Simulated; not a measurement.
`[CH3][GeH]([F])[CH]=O` + `NCF` → `[CH3][GeH2][F]` + `O=CNCF`  (formal exchange of groups at a Ge–C bond)

Calculated with an electronic-structure code (gas phase, PBE0-D4/def2-TZVP geometries, no zero-point term in ΔE). CCSD(T)/CBS adds triple-zeta CCSD(T) − MP2 to the extrapolated MP2 energy (def2 sets, frozen cores). Functionals use def2-TZVPP. B3LYP here is the variant with VWN-RPA as its local correlation; programs differ in this. For Ge outer-core shells are correlated without core-valence functions, which leaves a few kJ/mol of doubt a bond. Scalar relativity is left out up to krypton. Each species was taken in one conformer, which may not be the lowest.

```json
{"level": "PBE-D4", "ΔE (kJ/mol)": "-62.0", "difference from CCSD(T)/CBS": "-7.2"}
{"level": "PBE0-D4", "ΔE (kJ/mol)": "-65.9", "difference from CCSD(T)/CBS": "-11.1"}
{"level": "ωB97X-V", "ΔE (kJ/mol)": "-62.9", "difference from CCSD(T)/CBS": "-8.1"}
{"level": "ωB97M-V", "ΔE (kJ/mol)": "-59.7", "difference from CCSD(T)/CBS": "-4.9"}
{"level": "B2PLYP", "ΔE (kJ/mol)": "-60.5", "difference from CCSD(T)/CBS": "-5.7"}
{"level": "PBE0", "ΔE (kJ/mol)": "-66.2", "difference from CCSD(T)/CBS": "-11.4"}
{"level": "B3LYP", "ΔE (kJ/mol)": "-60.9", "difference from CCSD(T)/CBS": "-6.1"}
{"level": "HF/def2-TZVPP", "ΔE (kJ/mol)": "-68.1", "difference from CCSD(T)/CBS": "-13.3"}
{"level": "MP2/def2-TZVPP", "ΔE (kJ/mol)": "-59.5", "difference from CCSD(T)/CBS": "-4.7"}
{"level": "CCSD/def2-TZVPP", "ΔE (kJ/mol)": "-55.3", "difference from CCSD(T)/CBS": "-0.5"}
{"level": "CCSD(T)/def2-TZVPP", "ΔE (kJ/mol)": "-55.2", "difference from CCSD(T)/CBS": "-0.4"}
{"level": "HF/def2-QZVPP", "ΔE (kJ/mol)": "-68.8", "difference from CCSD(T)/CBS": "-14.0"}
{"level": "MP2/def2-QZVPP", "ΔE (kJ/mol)": "-59.5", "difference from CCSD(T)/CBS": "-4.7"}
{"level": "HF/CBS(def2)", "ΔE (kJ/mol)": "-68.9", "difference from CCSD(T)/CBS": "-14.1"}
{"level": "MP2/CBS(def2)", "ΔE (kJ/mol)": "-59.0", "difference from CCSD(T)/CBS": "-4.2"}
{"level": "CCSD/CBS(def2)", "ΔE (kJ/mol)": "-54.9", "difference from CCSD(T)/CBS": "-0.1"}
{"level": "CCSD(T)/CBS", "ΔE (kJ/mol)": "-54.8", "difference from CCSD(T)/CBS": "0"}
```

Largest T1 diagnostic among the species: 0.014.

In def2-TZVPP, CCSD(T) changes the Hartree–Fock value by +12.9 kJ/mol (the triples alone add +0.1 kJ/mol) and MP2 changes it by +8.6 kJ/mol. From PBE to PBE0 (25 % exact exchange), in def2-TZVPP and without D4, ΔE moves by −4.0 kJ/mol.

CCSD(T)/CBS has its own doubt, a few kJ/mol and more with outer-core shells, so smaller differences from it don't rank the levels.

Wall-clock times of runs on species here (7 to 10 atoms): PBE-D4/def2-TZVPP single point (4 runs), 1.1 to 2.4 s each on 2 to 4 threads; wB97X-V/def2-TZVPP single point (4 runs), 3.1 to 7 s each on 2 to 4 threads; B97M-V/def2-TZVPP single point (3 runs), 4 to 8 s each on 2 threads; MP2/def2-QZVPP single point (4 runs), 6 to 21 s each on 2 to 4 threads; PBE0-D4/def2-TZVP relaxation (4 runs), 8 to 81 s each on 2 to 4 threads; CCSD(T)/def2-TZVPP single point (4 runs), 13 s to 3.4 min each on 2 to 4 threads. They ran on AMD EPYC 7B13 or Arm Neoverse V2 (where recorded). Some hosts were shared, and the program was a development build.
